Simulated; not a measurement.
Start from `Oc1cccnc1` and change one atom or group to get `Fc1cccnc1`.

PBE0-D4/def2-TZVP geometries, multiplicity 1. Each molecule was computed in one conformer, which needn't be the lowest.

| property | `Oc1cccnc1` |
| --- | --- |
| HOMO energy (B3LYP/def2-TZVPP) / eV | -6.73 |
| ideal-gas entropy at 298 K and 1 bar (rigid rotor, harmonic PBE0-D4/def2-TZVP) / J/(mol·K) | 310 |
| size of the dipole moment (PBE/def2-TZVPP) / D | 1.42 |
| HOMO–LUMO gap (B3LYP/def2-TZVPP) / eV | 5.71 |
| HOMO–LUMO gap (ωB97M-V/def2-TZVPP) / eV | 10.26 |
| size of the dipole moment (B3LYP/def2-TZVPP) / D | 1.32 |

Q: What does the change do to each property? (An estimate is asked.)

A: the program gave:
```json
{"property": "HOMO energy (B3LYP/def2-TZVPP) / eV", "`Fc1cccnc1`": "-7.42", "shift": "-0.69"}
{"property": "ideal-gas entropy at 298 K and 1 bar (rigid rotor, harmonic PBE0-D4/def2-TZVP) / J/(mol·K)", "`Fc1cccnc1`": "305", "shift": "-5"}
{"property": "size of the dipole moment (PBE/def2-TZVPP) / D", "`Fc1cccnc1`": "1.94", "shift": "0.52"}
{"property": "HOMO–LUMO gap (B3LYP/def2-TZVPP) / eV", "`Fc1cccnc1`": "6.10", "shift": "0.39"}
{"property": "HOMO–LUMO gap (ωB97M-V/def2-TZVPP) / eV", "`Fc1cccnc1`": "10.69", "shift": "0.43"}
{"property": "size of the dipole moment (B3LYP/def2-TZVPP) / D", "`Fc1cccnc1`": "2.02", "shift": "0.70"}
```

With PBE0 the HOMO falls by 0.69 eV and the LUMO falls by 0.29 eV, so the gap widens by about 0.40 eV. PBE moves the HOMO by -0.23 eV and ωB97M-V by -0.70 eV. The zero-point energy changes by -32.6 kJ/mol with -3 modes. Dipoles are sizes alone; their direction can turn.

B3LYP here is the variant with VWN-RPA as its local correlation; programs differ in this.

Positive LUMOs are unbound, so they and the gaps depend on the basis.

Wall times of runs on species here (11 to 12 atoms): PBE0-D4/def2-TZVPP single point (2 runs), 2.8 to 4.1 s each; B97M-V/def2-TZVPP single point (2 runs), 7.5 to 9 s each; wB97M-V/def2-TZVPP single point (2 runs), 11 to 15 s each; PBE0-D4/def2-TZVP relaxation (2 runs), 22 to 34 s each; PBE0-D4/def2-TZVP vibrational analysis (2 runs), 2.9 to 4.6 min each. They ran on 4 threads of AMD EPYC 7B13 or Intel Xeon. The hosts were shared with other jobs. The program was a development build.
